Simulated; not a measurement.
Species: Rf IV. Configuration: [Rn] 5f14 6d1 (not the ground configuration). Calculated with a radial shooting solver on a logarithmic mesh with Libxc functionals: scalar-relativistic Kohn-Sham, PBE, spin-unpolarised, spherical densities, point nucleus.

Normalised radial functions P(r) = r R(r), r in bohr:

r              5f
0.000652   0.0000
0.001029   0.0000
0.001623   0.0000
0.002581   0.0000
0.004072   0.0000
0.006425   0.0001
0.01014    0.0003
0.01599    0.0017
0.02524    0.0078
0.03982    0.0326
0.06332    0.1174
0.09991    0.3178
0.1576     0.5740
0.2487     0.4889
0.3924    -0.2758
0.6191    -1.0531
0.9768    -0.9866
1.553     -0.4749
2.451     -0.1286
3.867     -0.0155
6.101     -0.0005

5f: eigenvalue -43.913 eV, 1 radial node at r = 0.344 bohr, <r> = 0.936 bohr, 90 % of the charge inside 1.47 bohr.

The run behind this took 0.28 s (wall time) on one thread (processor not recorded).
